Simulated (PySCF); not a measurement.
Here is a job for PySCF.
```python
from pyscf import gto, scf, solvent

mol = gto.M(
    atom='''
B    -0.254637   -0.121228    0.817826
H    -0.420201   -0.527464    1.903921
Br    0.899370   -1.084190   -0.327930
N    -0.887901    1.027738    0.395920
C    -0.773467    1.638251   -0.913039
C    -1.776272    1.782797    1.254644
H    -1.756661    1.689760   -1.389344
H    -0.383946    2.655879   -0.818727
H    -0.105255    1.065995   -1.551641
H    -1.401859    2.802482    1.381851
H    -2.774590    1.836352    0.811228
H    -1.848516    1.309336    2.230062
''',
    basis='6-31g',
    charge=0,
    spin=0,
    verbose=4,
)

mf = scf.RHF(mol)
mf = mf.PCM()
mf.with_solvent.method = 'IEF-PCM'
mf.with_solvent.eps = 1.8819
mf.kernel()
mf.analyze()
```

### Question
Estimate the HOMO-LUMO gap that HF/6-31G, IEF-PCM(n-hexane) (PySCF) returns for this input.

### Answer
14.46 eV

### Question
Estimate the total energy that HF/6-31G, IEF-PCM(n-hexane) returns for this input.

### Answer
-2730.990286 Ha

### Question
Predict the HOMO energy from HF/6-31G, IEF-PCM(n-hexane).

### Answer
-10.21 eV

### Question
Estimate the number of basis functions that HF/6-31G, IEF-PCM(n-hexane) returns for this input.

### Answer
77

### Question
Give the dipole moment at the level HF/6-31G, IEF-PCM(n-hexane).

### Answer
3.74 D
